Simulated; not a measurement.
A nudged elastic band was laid between two geometries of H$_{4}$OSn (6 atoms, charge 0, multiplicity 1).

These are results of RKS B3LYP-D4/def2-TZVP, not measurements.

```
movable images  : 5
climbing image  : yes
spring          : 5.0 eV/Å²
optimiser       : quadratic models (default)
start path      : through a guess of the saddle point
force threshold : 0.05 eV/Å
iteration limit : 60
end points      : relaxed
```

Image 0:

```xyz
6
Properties=species:S:1:pos:R:3
Sn 0.220 0.066 0.241
H 0.222 0.136 1.955
H 1.787 -0.295 -0.355
H -0.452 1.455 -0.475
O -1.026 -1.369 -0.333
H -0.813 -2.238 0.019
```

Image 6:

```xyz
6
Properties=species:S:1:pos:R:3
Sn -1.090 0.148 0.457
H 1.737 0.077 1.452
H 1.839 0.298 0.745
H -0.257 1.075 -0.818
O -0.952 -1.540 -0.614
H -1.339 -2.302 -0.171
```

(1) Which bonds break or form, and what moves?

(2) Give the energies along the band, and the barrier.

(3) What is the geometry of the highest image?

Results:

(1) Bonds broken: Sn1–H2, Sn1–H3. Bonds formed: H2–H3. H4OSn becomes H2 + H2OSn.

(2) The run converged. The highest image is number 3 of 0 to 6, 221.7 kJ/mol above the first end and 210.3 kJ/mol above the last; the last end lies 11.4 kJ/mol above the first. Neighbouring images differ by up to 1.5 eV, so the band resolves the path poorly. A vibrational analysis at the climbing image gives one clearly imaginary mode, 1291i cm⁻¹: a first-order saddle point. The orbitals stay closed-shell, which can raise the energy where a bond breaks towards radicals; this wasn't checked here.

```
image  path coordinate (Å)  energy (kJ/mol)  Sn1–H2 (Å)  Sn1–H3 (Å)  H2–H3 (Å)
    0                 0.00              0.0        1.71        1.71       2.82
    1                 0.63              4.1        1.71        1.70       2.71
    2                 1.25             89.5        1.68        1.71       2.09
    3                 1.88            221.7        1.72        1.94       1.47
    4                 2.41             74.9        1.97        2.17       0.87
    5                 2.94             13.7        2.59        2.65       0.75
    6                 3.47             11.4        3.00        2.95       0.75
```

(3) 
```xyz
6
Properties=species:S:1:pos:R:3:forces:R:3
Sn -0.325 0.098 0.490 0.02 -0.02 0.04
H 1.031 -0.054 1.532 -0.02 0.00 0.01
H 1.586 0.075 0.179 0.00 0.00 -0.02
H -0.348 1.375 -0.630 0.01 0.03 -0.02
O -0.751 -1.560 -0.529 0.00 -0.01 -0.01
H -1.255 -2.179 0.008 -0.01 -0.01 0.01
```

Time of the run: 60 s on 2 threads of Arm Neoverse V2, on a shared host, peak memory 0.17 GiB.
